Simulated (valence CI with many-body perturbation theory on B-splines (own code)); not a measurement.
## Ag16+: what the settings do

Calculated by configuration interaction combined with many-body perturbation theory (CI+MBPT): three valence electrons over a frozen Dirac-Fock core [Ar] 3d10, a basis of 6 s, 6 p, 5 d, 3 f, 1 g functions for each j, with the one-electron correlation potential Σ1, the two-electron term Σ2, the three-electron term Σ3, Breit, model QED; selected CI, second order for the rest, scaled by the run's own slope (own B-spline code, finite nucleus).

No measured spectrum was set against this ion. As an estimate, levels hold to about 250 cm⁻¹ or 0.2 % of their energy and the worst to 1 %, as in measured heavy ions of charge 2 to 7; those with d or f electrons hold less well.

The reference run has the lowest level 4s2 4p 2P°_1/2 and an ionisation energy of 409.277 eV. Its largest variational space holds 3119 state functions.

Names give the largest LS component (configuration and term), which can be under half, so a name can repeat, a term be missing and a line seem to break the LS rules; names also repeat where a configuration has a term twice. Letters in brackets count levels of one name in rising energy.

Changed runs:
A. selection threshold (hartree) 2e-08 → 1e-06
B. cutoff of virtual states (hartree) 4418 → 600; hole-hole ladder in Σ2 on → off
C. scale of Σ1 1 → 0.8; highest l in the core sums 6 → 5
D. start configuration 4s2 4p1 → 4s3 (bad on purpose)

Excitation energies of the reference run in cm⁻¹, and shifts in cm⁻¹:

```csv
Level,Reference,A,B,C
4s2 4p 2P°_3/2,60316,0,+5.2,-124
4s 4p2 4P_1/2,278180,+0.1,-25,-56
4s 4p2 4P_3/2,311851,+0.1,-34,-143
4s 4p2 4P_5/2,333680,+0.1,-21,-168
4s 4p2 2D_3/2,380193,0,+24,-176
4s 4p2 2D_5/2,402020,+0.1,+12,-251
4s 4p2 2P_1/2,415381,+0.1,+81,-153
4s 4p2 2S_1/2,475255,+0.1,+102,-278
4s 4p2 2P_3/2,483091,-0.1,+78,-276
4s2 4d 2D_3/2,600729,0,-36,-284
4s2 4d 2D_5/2,610838,0,-43,-313
4p3 4S°_3/2 [a],691109,+0.1,+43,-204
Ionisation energy (eV),409.277,0,-0.030,-0.256
```

Run D: It gave no result: a shell was given more electrons than it holds. The program said: "a valence shell holds more than 4l+2 electrons".

Cost: 4 of the runs behind this took 13 to 15 s of wall time each, on one thread of AMD EPYC 9R45 (Zen 5). The hosts were shared with other jobs, which can slow a run.
